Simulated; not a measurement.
A structure relaxed at PBE-D4/def2-SVP, charge 0, singlet:

Cartesian coordinates in Å:
```
Al -0.0883 -0.2860 -0.2200
C 1.7171 0.4704 -0.3774
H 1.9481 1.2098 0.4171
H 1.8414 0.9852 -1.3551
H 2.4934 -0.3233 -0.3426
C -1.4553 0.3697 1.0281
H -1.6738 -0.3942 1.8059
H -2.4165 0.5674 0.5077
H -1.1535 1.2997 1.5527
O -0.4919 -1.5835 -1.2228
H -0.7206 -2.3152 -1.7936
```

(1) Give its formula, name or SMILES and point group.

(2) Summarise the bond lengths by kind (pairs closer than 1.2 times the sum of covalent radii, bridged metal pairs left out).

Results:

(1) AlMe2(OH) (C₂H₇AlO). Point group C2 (tolerance 0.1 Å).

(2) 2 × Al–C 1.96 Å; 1 × Al–O 1.69 Å; 6 × C–H 1.11 Å; 1 × H–O 0.96 Å.

The PBE-D4/def2-SVP relaxation behind this (11 atoms in its input) took 4.8 s on 4 threads of Arm Neoverse V1. The host was shared, so the time is rough. The program was a development build.
